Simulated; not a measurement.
A set of 12 reactions (hydrogenolysis), with CCSD(T)/CBS values in kJ/mol:

```
                                                  reaction     ΔE
       `C[C](C)([GaH2])CO` + H₂ → `C[CH](C)[GaH2]` + CH₃OH   -7.7
          `B[SiH](F)[SiH2]N` + H₂ → `N[SiH2][SiH2]F` + BH₃  -33.1
           `O[SiH2][SiH2]Cl` + H₂ → `[SiH3][SiH2]Cl` + H₂O   57.0
     `[SiH3]S[CH2][GeH3]` + H₂ → `[CH3][GeH3]` + `[SiH3]S`  -75.6
                      `C#CC(F)CCl` + H₂ → `C#CC(C)F` + HCl  -90.2
                             `C#CSCN` + H₂ → `C#CSC` + NH₃  -80.4
           `C[SiH2][GeH2][F]` + H₂ → `C[SiH2][GeH3]` + H–F   26.5
              `CO[SiH2][Se]C` + H₂ → `C[SeH]` + `CO[SiH3]`   55.1
                    `C/C=N\C[TeH]` + H₂ → `C/C=N/C` + H₂Te  -57.7
  `C=[CH][SnH]([CH3])[F]` + H₂ → `C=[CH][SnH2][CH3]` + H–F   49.9
`[F][Ge]1([F])[CH2][O]1` + H₂ → `[F][GeH]1[CH2][O]1` + H–F   13.4
                    `B[SiH](F)CC` + H₂ → `CC[SiH2]F` + BH₃  -41.1
```

Program: an electronic-structure code. Geometries: PBE0-D4/def2-TZVP. ΔE: electronic, gas phase. CBS: MP2 limit from def2 TZ/QZ plus the TZ coupled-cluster correction, frozen cores. This one scheme is used for every species. Double bonds are as drawn, so ΔE can hold a change between cis and trans. Functionals use def2-TZVPP. Elements past krypton have def2 core potentials. For Ga, Ge, Se, Sn, Te outer-core shells are correlated without core-valence functions, which leaves a few kJ/mol of doubt a bond. Scalar relativity is left out up to krypton. Each species was taken in one conformer, which may not be the lowest. Close contacts that the SMILES don't draw, and that count in the energies: O···Ga 2.22 Å in `C[C](C)([GaH2])CO`.

(1) Give the mean, mean absolute and largest difference (level minus CCSD(T)/CBS, kJ/mol) for: PBE-D4, r2SCAN-D4, PBE0-D4, ωB97M-V, PBE, r2SCAN, PBE0, HF/def2-TZVPP, SCS-MP2/def2-TZVPP, CCSD(T)/def2-TZVPP, HF/def2-QZVPP, MP2/def2-QZVPP, SCS-MP2/def2-QZVPP, HF/CBS(def2). (An estimate is asked.)

The largest T1 diagnostic in the set is 0.014, for `[F][GeH]1[CH2][O]1` (customary mark 0.02).

CCSD(T)/CBS is a level of theory with its own doubt, and the functionals carry their triple-zeta basis error, so these figures describe this set and don't rank the functionals.

Results:

(1) The calculation gave: 
| level | mean | mean absolute | largest |
| --- | --- | --- | --- |
| PBE-D4 | 5.4 | 6.3 | 20.1 |
| r2SCAN-D4 | 5.1 | 6.5 | 12.0 |
| PBE0-D4 | -0.8 | 4.4 | 9.6 |
| ωB97M-V | -0.5 | 3.9 | -11.0 |
| PBE | -0.4 | 7.1 | -15.4 |
| r2SCAN | 3.5 | 6.3 | 11.2 |
| PBE0 | -5.9 | 7.4 | -17.8 |
| HF/def2-TZVPP | -21.1 | 23.5 | -47.8 |
| SCS-MP2/def2-TZVPP | -1.4 | 5.1 | -11.6 |
| CCSD(T)/def2-TZVPP | -2.1 | 4.0 | -8.3 |
| HF/def2-QZVPP | -20.8 | 23.8 | -47.6 |
| MP2/def2-QZVPP | 3.8 | 5.1 | 9.9 |
| SCS-MP2/def2-QZVPP | -0.2 | 4.4 | -10.2 |
| HF/CBS(def2) | -20.8 | 23.9 | -47.5 |

Wall times of runs on species here (2 to 17 atoms): PBE-D4/def2-TZVPP single point (34 runs), 0.1 to 17 s each on 2 to 4 threads, plus one NVIDIA H100 GPU for 2 of the runs; r2SCAN-D4/def2-TZVPP single point (34 runs), 0.2 to 29 s each on 2 to 4 threads, plus one NVIDIA H100 GPU for 2 of the runs; MP2/def2-QZVPP single point (25 runs), 5 s to 1.7 min each on 2 to 4 threads, plus one NVIDIA H100 GPU for 2 of the runs; PBE0-D4/def2-TZVP vibrational analysis (28 runs), 0.15 s to 3.5 min each on 2 to 4 threads, plus one NVIDIA H100 GPU for one of the runs. They ran on various AMD EPYC, Arm Neoverse and Intel Xeon processors (where recorded). Some hosts and some GPUs were shared with other jobs. The program was a development build.
